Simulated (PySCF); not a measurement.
Calculation: ωB97X-D3(BJ)/def2-TZVP // B3LYP-D3(BJ)/def2-TZVP run with PySCF.

```python
import json, numpy as np
from pyscf import gto, dft
from fastk import lowrank_exchange
atoms = """
B      1.477070    -0.987657    -0.195407
B      0.121643    -0.074372     0.017990
C     -1.284732    -0.749577     0.262710
C      0.178480     1.499726    -0.097774
H      2.176212    -1.290700     0.729018
H      1.835258    -1.390631    -1.264212
H     -1.803047    -0.747100    -0.706665
H     -1.915341    -0.171125     0.943853
H     -1.261615    -1.787392     0.598922
H     -0.483651     1.994229     0.619000
H     -0.210820     1.753641    -1.093970
H      1.171017     1.947578    -0.027527
"""
def scf(charge, spin, dm0=None):
    mol = gto.M(atom=atoms, basis='def2-tzvp', ecp={}, charge=charge, spin=spin, verbose=4, max_memory=3780)
    mf = dft.KS(mol, xc='wb97x-d3bj').density_fit(auxbasis="def2-universal-jkfit")
    mf.grids.level = 3
    mf.conv_tol = 1e-8
    mf.max_cycle = 60
    mf.kernel(dm0)
    if not mf.converged:
        mf = mf.newton().run(mf.mo_coeff, mf.mo_occ).undo_soscf()
    return mf
mf = scf(0, 0)
lowrank_exchange(mf)  # same exchange matrices as the stock routine, built faster for response steps
e, occ = np.ravel(mf.mo_energy), np.ravel(mf.mo_occ)
ev = 27.211386245988
occupied, empty = np.sort(e[occ > 0]) * ev, np.sort(e[occ == 0]) * ev
print("highest occupied levels (eV):", np.round(occupied[-6:], 3))
print("lowest empty levels (eV):", np.round(empty[:6], 3))
res = dict(converged=bool(mf.converged), energy=mf.e_tot, dispersion=float(mf.get_dispersion()) if mf.do_disp() else 0.0, nlc=bool(mf.do_nlc()), nao=mf.mol.nao, cycles=mf.cycles,
           occupied=occupied[-8:].tolist(), empty=empty[:8].tolist(), dipole=mf.dip_moment().tolist(), s2=float(mf.spin_square()[0]),
           mulliken=mf.mulliken_pop(verbose=3)[1].tolist(), meta_lowdin=mf.mulliken_meta(verbose=3)[1].tolist())
mf.grids = dft.gen_grid.Grids(mf.mol).set(level=1).build()  # coarser grid for the response steps
for singlet, n in ((True, 6), (False, 3)):
    td = mf.TDA(); td.singlet = singlet; td.nstates = n; td.conv_tol = 1e-4; td.kernel(); td.analyze(verbose=3)
    res["singlets" if singlet else "triplets"] = dict(e=(td.e * ev).tolist(), converged=np.ravel(td.converged).tolist(), f=td.oscillator_strength().tolist() if singlet else None)
dm = mf.make_rdm1()
res["vertical"] = []
for charge, spin in [(1, 1)]:
    ion = scf(charge, spin, np.array([dm / 2, dm / 2]) if dm.ndim == 2 else dm.sum(0))
    res["vertical"].append(dict(charge=charge, spin=spin, energy=ion.e_tot, converged=bool(ion.converged), s2=float(ion.spin_square()[0]), homo=float(np.ravel(ion.mo_energy)[np.ravel(ion.mo_occ) > 0].max() * ev)))
json.dump(res, open("result.json", "w"))
```

Output (fastk is a local helper that only speeds up exchange builds; the second block of atomic charges is the meta-Löwdin one):

```
nuclear repulsion = 97.0058971654557
number of shells = 76
number of NR pGTOs = 248
number of NR cGTOs = 172
basis = def2-tzvp
ecp = {}

******** <class 'pyscf.df.df_jk.DFRKS'> ********
method = DFRKS
initial guess = minao
damping factor = 0
level_shift factor = 0
DIIS = <class 'pyscf.scf.diis.CDIIS'>
diis_start_cycle = 1
diis_space = 8
diis_damp = 0
SCF conv_tol = 1e-08
SCF conv_tol_grad = None
SCF max_cycles = 60
direct_scf = False
XC library pyscf.dft.libxc version 7.1.2
    S. Lehtola, C. Steigemann, M. J. T. Oliveira, and M. A. L. Marques,  SoftwareX 7, 1–5 (2018)
XC functionals = wb97x-d3bj
    N. Mardirossian and M. Head-Gordon,  Phys. Chem. Chem. Phys. 16, 9904–9924 (2014)
radial grids:
    Treutler-Ahlrichs [JCP 102, 346 (1995); DOI:10.1063/1.469408] (M4) radial grids

becke partition: Becke, JCP 88, 2547 (1988); DOI:10.1063/1.454033
grids dens level: 3
symmetrized grids: False
small_rho_cutoff = 0
Initial guess from minao.
tot grids = 134792
******** <class 'pyscf.df.df.DF'> ********
auxbasis = def2-universal-jkfit
Create RSH-DF object <pyscf.df.df.DF object at 0x10bff771c410> for omega=0.3
******** <class 'pyscf.df.df.DF'> ********
auxbasis = auxmol.basis = def2-universal-jkfit
Calc dispersion correction with DFTD3.
Parameters: xc=wb97x, version=d3bj, atm=False
init E= -131.001502790661
  HOMO = -0.289239685173541  LUMO = -0.0749494129588086  gap/eV = 5.83114
cycle= 1 E= -130.809603252961  delta_E= 0.192  |g|= 0.266  |ddm|= 2.26
  HOMO = -0.355849881017537  LUMO = 0.028038210979112  gap/eV = 10.44613
cycle= 2 E= -130.827918774738  delta_E= -0.0183  |g|= 0.145  |ddm|= 0.38
  HOMO = -0.375175112140465  LUMO = 0.0251958730563011  gap/eV = 10.89465
cycle= 3 E= -130.833108980507  delta_E= -0.00519  |g|= 0.0318  |ddm|= 0.119
  HOMO = -0.374101381094111  LUMO = 0.0253453259683951  gap/eV = 10.86950
cycle= 4 E= -130.833493653589  delta_E= -0.000385  |g|= 0.0031  |ddm|= 0.0493
  HOMO = -0.373658187905022  LUMO = 0.0261876522351976  gap/eV = 10.88036
cycle= 5 E= -130.833500047837  delta_E= -6.39e-06  |g|= 0.001  |ddm|= 0.00797
  HOMO = -0.373945474685669  LUMO = 0.0259762608280134  gap/eV = 10.88242
cycle= 6 E= -130.833500495298  delta_E= -4.47e-07  |g|= 0.000183  |ddm|= 0.00223
  HOMO = -0.373905099143471  LUMO = 0.0259957304347438  gap/eV = 10.88186
cycle= 7 E= -130.833500522194  delta_E= -2.69e-08  |g|= 5.58e-05  |ddm|= 0.000696
  HOMO = -0.37391793038109  LUMO = 0.0259941869728024  gap/eV = 10.88216
cycle= 8 E= -130.833500523908  delta_E= -1.71e-09  |g|= 1.44e-05  |ddm|= 0.000164
  HOMO = -0.37391676331551  LUMO = 0.0259935593984508  gap/eV = 10.88211
Extra cycle  E= -130.833500524039  delta_E= -1.32e-10  |g|= 6.15e-06  |ddm|= 3.51e-05
converged SCF energy = -130.833500524039
highest occupied levels (eV): [-14.069 -13.553 -13.359 -12.176 -11.497 -10.175]
lowest empty levels (eV): [0.707 1.635 2.625 4.051 4.283 4.431]
Calc dispersion correction with DFTD3.
Parameters: xc=wb97x, version=d3bj, atm=False
Dipole moment(X, Y, Z, Debye): -0.57598,  0.35805, -0.07199
 ** Mulliken atomic charges  **
charge of    0B =     -0.11307
charge of    1B =      0.15036
charge of    2C =     -0.41273
charge of    3C =     -0.41230
charge of    4H =      0.02315
charge of    5H =      0.02193
charge of    6H =      0.13173
charge of    7H =      0.11956
charge of    8H =      0.12020
charge of    9H =      0.12017
charge of   10H =      0.13151
charge of   11H =      0.11951
 ** Mulliken atomic charges  **
charge of    0B =     -0.07397
charge of    1B =      0.17500
charge of    2C =     -0.43560
charge of    3C =     -0.43539
charge of    4H =      0.02394
charge of    5H =      0.02375
charge of    6H =      0.13422
charge of    7H =      0.11671
charge of    8H =      0.11019
charge of    9H =      0.11756
charge of   10H =      0.13394
charge of   11H =      0.10964
tot grids = 40496

******** <class 'pyscf.tdscf.rks.TDA'> for <class 'pyscf.df.df_jk.DFRKS'> ********
nstates = 6 singlet
deg_eia_thresh = 1.000e-03
wfnsym = None
conv_tol = 0.0001
eigh lindep = 1e-12
eigh level_shift = 0
eigh max_cycle = 100

Excitation energies (eV)
[4.74174004 5.58482958 6.22508132 6.80232956 7.2809917  8.18081141]

** Singlet excitation energies and oscillator strengths **
Excited State   1:      4.74174 eV    261.47 nm  f=0.0070
Excited State   2:      5.58483 eV    222.00 nm  f=0.0030
Excited State   3:      6.22508 eV    199.17 nm  f=0.0000
Excited State   4:      6.80233 eV    182.27 nm  f=0.0003
Excited State   5:      7.28099 eV    170.28 nm  f=0.0520
Excited State   6:      8.18081 eV    151.55 nm  f=0.0912

******** <class 'pyscf.tdscf.rks.TDA'> for <class 'pyscf.df.df_jk.DFRKS'> ********
nstates = 3 triplet
deg_eia_thresh = 1.000e-03
wfnsym = None
conv_tol = 0.0001
eigh lindep = 1e-12
eigh level_shift = 0
eigh max_cycle = 100

Excitation energies (eV)
[4.08271559 4.90754421 5.60528194]

** Triplet excitation energies and oscillator strengths **
Excited State   1:      4.08272 eV    303.68 nm  f=0.0000
Excited State   2:      4.90754 eV    252.64 nm  f=0.0000
Excited State   3:      5.60528 eV    221.19 nm  f=0.0000

nuclear repulsion = 97.0058971654557
number of shells = 76
number of NR pGTOs = 248
number of NR cGTOs = 172
basis = def2-tzvp
ecp = {}

******** <class 'pyscf.df.df_jk.DFUKS'> ********
method = DFUKS
initial guess = minao
damping factor = 0
level_shift factor = 0
DIIS = <class 'pyscf.scf.diis.CDIIS'>
diis_start_cycle = 1
diis_space = 8
diis_damp = 0
SCF conv_tol = 1e-08
SCF conv_tol_grad = None
SCF max_cycles = 60
direct_scf = False
number electrons alpha = 15  beta = 14
XC library pyscf.dft.libxc version 7.1.2
    S. Lehtola, C. Steigemann, M. J. T. Oliveira, and M. A. L. Marques,  SoftwareX 7, 1–5 (2018)
XC functionals = wb97x-d3bj
    N. Mardirossian and M. Head-Gordon,  Phys. Chem. Chem. Phys. 16, 9904–9924 (2014)
radial grids:
    Treutler-Ahlrichs [JCP 102, 346 (1995); DOI:10.1063/1.469408] (M4) radial grids

becke partition: Becke, JCP 88, 2547 (1988); DOI:10.1063/1.454033
grids dens level: 3
symmetrized grids: False
small_rho_cutoff = 0
tot grids = 134792
******** <class 'pyscf.df.df.DF'> ********
auxbasis = def2-universal-jkfit
Create RSH-DF object <pyscf.df.df.DF object at 0x10bfbcba6390> for omega=0.3
******** <class 'pyscf.df.df.DF'> ********
auxbasis = auxmol.basis = def2-universal-jkfit
Calc dispersion correction with DFTD3.
Parameters: xc=wb97x, version=d3bj, atm=False
init E= -130.833500524039
  alpha nocc = 15  HOMO = -0.373917931062721  LUMO = 0.0259937101317753
  beta  nocc = 14  HOMO = -0.422496715252009  LUMO = -0.373917931062721

WARN: HOMO -0.373917931062721 >= LUMO -0.373917931062721

cycle= 1 E= -130.416733187827  delta_E= 0.417  |g|= 0.238  |ddm|= 0.461
  alpha nocc = 15  HOMO = -0.708933103253703  LUMO = -0.26735441012405
  beta  nocc = 14  HOMO = -0.703148105194131  LUMO = -0.457731241655576
  HOMO = -0.703148105194  LUMO = -0.457731241656  gap/eV = 6.67813
cycle= 2 E= -130.451430234723  delta_E= -0.0347  |g|= 0.133  |ddm|= 0.364
  alpha nocc = 15  HOMO = -0.653520747833993  LUMO = -0.204785605719145
  beta  nocc = 14  HOMO = -0.653008489009153  LUMO = -0.378913903413132
  HOMO = -0.653008489009  LUMO = -0.378913903413  gap/eV = 7.45849
cycle= 3 E= -130.462386245869  delta_E= -0.011  |g|= 0.0169  |ddm|= 0.0941
  alpha nocc = 15  HOMO = -0.650071110747531  LUMO = -0.197664918907765
  beta  nocc = 14  HOMO = -0.650545868698199  LUMO = -0.369394020456312
  HOMO = -0.650071110748  LUMO = -0.369394020456  gap/eV = 7.63761
cycle= 4 E= -130.46272093177  delta_E= -0.000335  |g|= 0.0061  |ddm|= 0.0331
  alpha nocc = 15  HOMO = -0.650857006559426  LUMO = -0.198589857265343
  beta  nocc = 14  HOMO = -0.650183378325146  LUMO = -0.367892188128085
  HOMO = -0.650183378325  LUMO = -0.367892188128  gap/eV = 7.68153
cycle= 5 E= -130.462789534686  delta_E= -6.86e-05  |g|= 0.00285  |ddm|= 0.0105
  alpha nocc = 15  HOMO = -0.651399740908511  LUMO = -0.199099732432142
  beta  nocc = 14  HOMO = -0.65003102545656  LUMO = -0.367634823451723
  HOMO = -0.650031025457  LUMO = -0.367634823452  gap/eV = 7.68439
cycle= 6 E= -130.462807233676  delta_E= -1.77e-05  |g|= 0.00117  |ddm|= 0.00463
  alpha nocc = 15  HOMO = -0.651687258591538  LUMO = -0.199166390404585
  beta  nocc = 14  HOMO = -0.650343587673909  LUMO = -0.367590910933203
  HOMO = -0.650343587674  LUMO = -0.367590910933  gap/eV = 7.69409
cycle= 7 E= -130.462810731454  delta_E= -3.5e-06  |g|= 0.00055  |ddm|= 0.00189
  alpha nocc = 15  HOMO = -0.65173483315503  LUMO = -0.199350322609295
  beta  nocc = 14  HOMO = -0.650249288148888  LUMO = -0.367580297612758
  HOMO = -0.650249288149  LUMO = -0.367580297613  gap/eV = 7.69182
cycle= 8 E= -130.462811463551  delta_E= -7.32e-07  |g|= 0.000156  |ddm|= 0.000984
  alpha nocc = 15  HOMO = -0.651733901434017  LUMO = -0.199362957134365
  beta  nocc = 14  HOMO = -0.650230442240282  LUMO = -0.367576930232815
  HOMO = -0.65023044224  LUMO = -0.367576930233  gap/eV = 7.69139
cycle= 9 E= -130.462811553674  delta_E= -9.01e-08  |g|= 6.04e-05  |ddm|= 0.000355
  alpha nocc = 15  HOMO = -0.651727790689423  LUMO = -0.199374845553336
  beta  nocc = 14  HOMO = -0.650220659881754  LUMO = -0.367575753699303
  HOMO = -0.650220659882  LUMO = -0.367575753699  gap/eV = 7.69116
cycle= 10 E= -130.462811566672  delta_E= -1.3e-08  |g|= 2.15e-05  |ddm|= 0.000147
  alpha nocc = 15  HOMO = -0.651727936072854  LUMO = -0.19937919225254
  beta  nocc = 14  HOMO = -0.650217853397805  LUMO = -0.367575287577573
  HOMO = -0.650217853398  LUMO = -0.367575287578  gap/eV = 7.69110
cycle= 11 E= -130.462811568614  delta_E= -1.94e-09  |g|= 7.72e-06  |ddm|= 6.01e-05
  alpha nocc = 15  HOMO = -0.651728824442699  LUMO = -0.199381312790425
  beta  nocc = 14  HOMO = -0.650217931163077  LUMO = -0.367576146306138
  HOMO = -0.650217931163  LUMO = -0.367576146306  gap/eV = 7.69107
Extra cycle  E= -130.462811568773  delta_E= -1.59e-10  |g|= 4.47e-06  |ddm|= 1.24e-05
converged SCF energy = -130.462811568773  <S^2> = 0.75388585  2S+1 = 2.0038821
```

Cost: roughly 3 core-minutes.
